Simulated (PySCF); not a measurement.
A PySCF script (with the pyscf-properties extension) for the NMR shieldings of C5H12GaNO2, on a GFN2-xTB geometry:

```python
import basis_set_exchange as bse
import numpy as np
from pyscf import gto, dft
from pyscf.prop import nmr

atoms = """
O     1.527888    2.187507    0.158805
C     2.116374    1.234213    0.621970
C     1.907802   -0.152944    0.098710
O     0.895388   -0.087922   -0.864161
C     0.161285   -1.284287   -1.072737
C    -0.832372   -1.590535    0.043607
C    -1.968010   -0.561479    0.088110
N    -1.464788    0.774997    0.364991
Ga   -0.397789    1.916251   -0.664182
H     2.835817    1.350674    1.446717
H     2.852206   -0.512054   -0.353158
H     1.649494   -0.821814    0.934919
H    -0.385439   -1.112106   -2.004974
H     0.863787   -2.120951   -1.205572
H    -1.252340   -2.582977   -0.131966
H    -0.320451   -1.594216    1.009908
H    -2.492404   -0.613171   -0.881022
H    -2.680339   -0.863432    0.868882
H    -2.125311    1.277257    0.951173
H    -0.220795    1.857896   -2.193416
H    -0.678923    3.316036   -0.030507
"""
names = dict.fromkeys(["O", "C", "N", "Ga", "H"], "pcSseg-1")
basis = {el: gto.basis.parse(bse.get_basis(n, elements=[el], fmt="nwchem")) for el, n in names.items()}
mol = gto.M(atom=atoms, basis=basis, charge=0, verbose=0)
mf = dft.RKS(mol, xc="PBE0")
mf.grids.level = 2
mf.grids.alignment = dft.numint.BLKSIZE   # the property module wants whole blocks of grid points
mf.conv_tol = 1e-9
mf.kernel()

calc = nmr.RKS(mf)   # GIAO
C = mf.mo_coeff
Co = C[:, mf.mo_occ > 0]
resp = mf.gen_response(singlet=True, hermi=2)
def vind(x):   # induced exchange potential for any number of trial vectors
    d = np.einsum("pi,xij,qj->xpq", C, 2 * x.reshape(-1, C.shape[1], Co.shape[1]), Co, optimize=True)
    return np.einsum("xpq,pi,qj->xij", resp(d - d.transpose(0, 2, 1)), C, Co, optimize=True).ravel()
mo1, _ = nmr.rhf.solve_mo1(calc, with_cphf=vind)
sigma = calc.kernel(mo1)
for i, s in enumerate(sigma):   # ppm
    print("%2d %-2s %9.2f" % (i, mol.atom_pure_symbol(i), np.trace(s) / 3))
```

**Question.** Give the expected output.

**Answer.** 
```
 0 O    -279.83
 1 C     -28.94
 2 C     109.35
 3 O     298.29
 4 C     112.52
 5 C     153.04
 6 C     132.88
 7 N     213.14
 8 Ga   1459.39
 9 H      21.82
10 H      27.24
11 H      26.62
12 H      27.05
13 H      27.79
14 H      30.65
15 H      29.83
16 H      27.84
17 H      28.35
18 H      30.76
19 H      26.64
20 H      27.13
```

These numbers come from an equivalent density-fitted implementation of the same equations, which agrees with the script to about 0.01 ppm for H and up to a few tenths of a ppm for heavy atoms, so last digits may differ.

Relativistic effects, spin–orbit coupling among them, are left out; they matter for Ga and for the light atoms bonded to it.

Size and cost of the density-fitted run: 237 basis functions, 2.1 min wall time on 1 thread of an Arm Neoverse N1, shared host; peak memory 1 GiB.
